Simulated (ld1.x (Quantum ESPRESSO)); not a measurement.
Building the PAW potential for gadolinium (LDA (PZ), scalar-relativistic).

```json
{"Element": "gadolinium", "Generator": "ld1.x (Quantum ESPRESSO) 7.5", "Type": "PAW", "Functional": "LDA (PZ)", "Relativity": "scalar-relativistic", "Frozen core": "[Xe]", "Valence charge": "10", "Reference configuration": "4f7 5d1 6s2 6p0", "Partial waves": "6s (bound): rcut 2.95, rcutus 3.20 bohr; 6s channel at 3.4 Ry: rcut 2.95, rcutus 3.20 bohr; 6p (bound, empty): rcut 2.80, rcutus 3.70 bohr; 6p channel at 0.85 Ry: rcut 2.80, rcutus 3.70 bohr; 5d (bound): rcut 1.85, rcutus 2.20 bohr; 5d channel at 4.7 Ry: rcut 1.85, rcutus 2.20 bohr; 4f (bound): rcut 1.20, rcutus 1.45 bohr; 4f channel at 2.8 Ry: rcut 1.20, rcutus 1.45 bohr", "Local potential": "all-electron potential smoothed inside 1.60 bohr (lloc = -2)", "Core correction": "a·sin(br)/r model core, default radius (ld1.x builds one for every PAW set, though the input has nlcc=.false.)", "Augmentation charge": "GAUSS, radius 0.95 bohr"}
```

(1) Does the generator finish with these settings?

Answers

(1) No. ld1.x (Quantum ESPRESSO) 7.5 stopped with "new_paw_hamiltonian: negative rho": the pseudo-density turned negative during the self-consistent test, most likely because a state had been found with a wrong node count and its wave set to zero before. Before that it printed "Warning: n=1, l=0 expected 0 nodes, found 1".

Cost: the calculation behind this lasted 0.6 s of wall time on one thread (processor not recorded).
